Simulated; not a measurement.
Values are calculated unless marked as measured or tabulated.
The mercury ion Hg3+, configuration [Xe] 4f14 5d9 (the NIST ground configuration). Code: a radial shooting solver on a logarithmic mesh with Libxc functionals. Model: scalar-relativistic Kohn-Sham, LDA (Slater exchange, VWN5 correlation), spin-polarised, spherical densities, finite nucleus; open shells are filled with parallel spins first (spin-orbit coupling, left out, can overturn this in heavy ions); Fermi nuclear charge, rms radius 5.4648 fm.

Unscreened Slater integrals over Kohn-Sham orbitals (eV). They are taken over the spin-up orbitals.

F0(5d,5d): 17.740
F2(5d,5d): 9.2614
F4(5d,5d): 6.1618
F0(5d,5p): 20.029
F2(5d,5p): 10.003
G1(5d,5p): 12.098
G3(5d,5p): 7.5063
F0(5d,4f): 22.902
F2(5d,4f): 5.4217
F4(5d,4f): 2.5298
G1(5d,4f): 1.7004
G3(5d,4f): 1.6411
G5(5d,4f): 1.3246
F0(5p,5p): 23.696
F2(5p,5p): 12.768
F0(5p,4f): 29.234
F2(5p,4f): 9.0581
G2(5p,4f): 3.3328
G4(5p,4f): 2.8563
F0(4f,4f): 51.534
F2(4f,4f): 25.704
F4(4f,4f): 16.392
F6(4f,4f): 11.872

Derived for the open shells (J is the average intra-shell exchange parameter used in DFT+U). 5d: Racah B = F2/49 - 5 F4/441 = 0.1191 eV, C = 35 F4/441 = 0.4890 eV, C/B = 4.10, F4/F2 = 0.665, J = (F2 + F4)/14 = 1.102 eV.

Time and hardware: the run behind this took 0.22 s of wall time on one thread (processor not recorded).
